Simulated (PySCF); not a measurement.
Spectrum to structure. Method used: TDDFT CAM-B3LYP/def2-SVPD, vertical, gas phase, core orbitals frozen in the response (PySCF). Geometries: PBE0-D3(BJ)/def2-SVP, one conformer each. Atoms past krypton carry core potentials; spin–orbit coupling is left out.

```tsv
state	ν̃ (cm⁻¹)	f	main configurations (H = HOMO, L = LUMO)
S1	52600	0.0002	H→L (54%), H→L+2 (28%)
S2	53740	0.0045	H→L+2 (50%), H→L (35%)
S3	54040	0.416	H→L+1 (96%)
S4	60300	0.0057	H→L+3 (88%)
S5	61860	0.0002	H-1→L+1 (94%)
S6	63650	0.0007	H→L+4 (64%), H→L+8 (15%), H→L+2 (9%)
```

Question: Which candidate is it?
A. `C[C@@H]1C[C@H]1Cl`
B. `CC(C)=CCl`
C. `C[CH2][In]([CH3])[CH2]C`
D. `C[AsH]C(C)C`

Answer: B. Its S1 lies at 6.52 eV; the nearest of the others has S1 at 6.89 eV. S1 is HOMO→LUMO (54%), HOMO→LUMO+2 (28%). Löwdin shares by element: HOMO carbon 60% or more, chlorine 27%; LUMO (one of a set within 0.03 eV) carbon 37% or more, hydrogen 8% or more, chlorine 7% (atoms not listed hold the other 47%). At the same level the other candidates give, for their lowest levels:
- `C[C@@H]1C[C@H]1Cl`: 6.89 eV (f 0.001); 7.36 eV (f 0.005); 7.74 eV (f 0.018); 8.03 eV (f 0.027); 8.12 eV (f 0.004); T1 6.27 eV; HOMO -9.09, LUMO 1.38 eV
- `C[AsH]C(C)C`: 6.15 eV (f 0.043); 6.33 eV (f 0.112); 7.01 eV (f 0.151); 7.43 eV (f 0.049); 7.63 eV (f 0.021); HOMO -7.98, LUMO 1.14 eV
- `C[CH2][In]([CH3])[CH2]C`: 4.24 eV (f 0.000); 4.54 eV (f 0.001); 5.58 eV (f 0.109); 5.86 eV (f 0.134); 6.70 eV (f 0.010); T1 4.00 eV; HOMO -7.74, LUMO -0.18 eV
Triplets come from the Tamm–Dancoff approximation.

Run times: 4 timed runs behind this (TDDFT CAM-B3LYP/def2-SVPD; inputs of 12 to 19 atoms) took 26 to 79 s of wall time each, on one thread of Arm Neoverse V2 (where recorded). Some hosts were shared with other jobs, which can slow a run.
